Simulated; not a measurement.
Reaction (cleavage of the B–B bond): `BB1CO1` + `CNC` → `BN(C)C` + `B1CO1`

Calculated with an electronic-structure code (gas phase, PBE0-D4/def2-TZVP geometries, no zero-point term in ΔE). CCSD(T)/CBS is the MP2 limit (def2-TZVPP, def2-QZVPP) plus CCSD(T) − MP2 in def2-TZVPP, frozen cores. Functionals use def2-TZVPP.

| level | ΔE (eV) |
| --- | --- |
| ωB97X-V | -1.66 |
| r2SCAN | -1.64 |
| HF/def2-SVP | -1.66 |
| CCSD(T)/def2-SVP | -1.88 |

What does CCSD(T)/CBS give? (Best estimate.)

The calculation gave: -1.73 eV. The listed levels differ from it by 0.07, 0.09, 0.07, -0.15 eV.

What do rigid-rotor, harmonic-oscillator terms from PBE0-D4/def2-TZVP frequencies (298.15 K, 1 bar) make of the CCSD(T)/CBS value? (An estimate is asked.)

The program gave: ΔZPE = +0.01 eV, ΔH = -1.73 eV, ΔS = -19 J/(mol·K), ΔG = -1.67 eV.

Largest T1 diagnostic among the species: 0.016.

At CCSD(T), def2-SVP lies −0.15 eV from the extrapolated value and def2-TZVPP −0.01 eV. Leaving LDA and LC-ωPBE aside and taking each functional with its dispersion term where it has one, the values, not all of them listed here, spread over 0.18 eV, from CAM-B3LYP-D4 to B97M-V. LDA lies −0.18 eV from PBE without D4. The D4 term adds −0.04 eV with B3LYP and −0.02 eV with PBE0; it sums over pairs of atoms, weighted by their polarisabilities, and B3LYP, whose exchange is more repulsive, gets the larger term.

B3LYP here is the variant with VWN-RPA as its local correlation; programs differ in this.

CCSD(T)/CBS has its own doubt, a few kJ/mol and more with outer-core shells, so smaller differences from it don't rank the levels.

Wall-clock times of runs on species here (6 to 12 atoms): LC-wPBE/def2-TZVPP single point (2 runs), 1.1 to 1.9 s each; CAM-B3LYP-D4/def2-TZVPP single point (4 runs), 1.3 to 7 s each; MP2/def2-QZVPP single point (4 runs), 5.5 to 55 s each; PBE0-D4/def2-TZVP vibrational analysis (4 runs), 29 s to 5 min each. They ran on 2 threads of Arm Neoverse V1 (where recorded). Some hosts were shared, and the program was a development build.
